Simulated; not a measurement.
def2 core potentials replace the inner electrons of Sn.

## C12H23N3Sn, SMILES `C[N](C)[Sn]([c]1ccccc1)([N](C)C)[N](C)C` (charge 0, multiplicity 1)

The numbers are results of CAM-B3LYP-D3(BJ)/def2-SVP // PBE0-D3(BJ)/def2-SVP, not measurements.

| Item | Result |
|---|---|
| HOMO | -6.88 eV |
| dipole moment | 1.24 D |
| LUMO | 0.54 eV |
| HOMO–LUMO gap | 7.42 eV |
| total energy | -23097.84 eV |
| cost | about 100 core-seconds (a rough figure) |

```xyz
39

C     -1.0268    -0.8309    -2.7490
N     -1.3158     0.1483    -1.7354
C     -2.6811     0.6069    -1.7555
Sn    -0.3505     0.0778     0.0630
C      1.7196    -0.3099    -0.2828
C      2.5101    -0.8874     0.7197
C      3.8766    -1.0820     0.5189
C      4.4674    -0.6973    -0.6841
C      3.6914    -0.1130    -1.6844
C      2.3249     0.0817    -1.4843
N     -0.8271     1.8807     0.8857
C     -0.6974     3.0579     0.0657
C     -0.4909     2.1061     2.2682
N     -1.0367    -1.2384     1.4659
C     -0.6781    -2.6293     1.3855
C     -2.3455    -1.0165     2.0249
H      0.0170    -1.1761    -2.6834
H     -1.1651    -0.4037    -3.7623
H     -1.6771    -1.7311    -2.6927
H     -2.9106     1.1265    -2.7071
H     -3.4218    -0.2160    -1.6535
H     -2.8638     1.3205    -0.9372
H      2.0590    -1.1865     1.6704
H      4.4836    -1.5350     1.3069
H      5.5379    -0.8503    -0.8414
H      4.1530     0.1948    -2.6261
H      1.7278     0.5477    -2.2737
H     -1.4063     3.8439     0.3923
H     -0.9232     2.8262    -0.9867
H      0.3184     3.5091     0.0984
H     -0.5666     1.1713     2.8450
H     -1.1858     2.8365     2.7272
H      0.5364     2.5065     2.4132
H     -0.6345    -3.0856     2.3946
H      0.3159    -2.7589     0.9290
H     -1.3961    -3.2376     0.7930
H     -2.3924    -1.3663     3.0753
H     -3.1529    -1.5470     1.4745
H     -2.5927     0.0564     2.0223
```
Charge 0, spin multiplicity 1.
